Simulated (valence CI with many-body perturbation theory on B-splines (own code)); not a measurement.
**Which ion has this spectrum?**

A relativistic CI+MBPT calculation for an atom or ion with 8 electrons gives these levels (eV):

```
J  Parity      E     g
2    even      0  1.27
0    even     96      
1    even   5709  1.44
2    even   5724  1.09
2     odd   6365  1.43
1     odd   6497  1.12
0    even  11503      
0     odd  12103      
1     odd  12147  1.23
0    even  12919      
2     odd  15227  1.45
1     odd  15241  1.10
2    even  15426  1.11
1    even  15427  1.43
```

The energies are calculated, and their last digits are not significant.

(1) Which is it?
A. Cm88+
B. Es91+
C. Bk89+
D. Md93+

Answers

(1) B. Es91+, ground level (2s^2 2p1/2^2 2p3/2^2) J=2.

The calculation behind this took 4.7 min (wall time) on one thread of Intel Xeon at 2.3 GHz. The host was shared, so the time is rough.
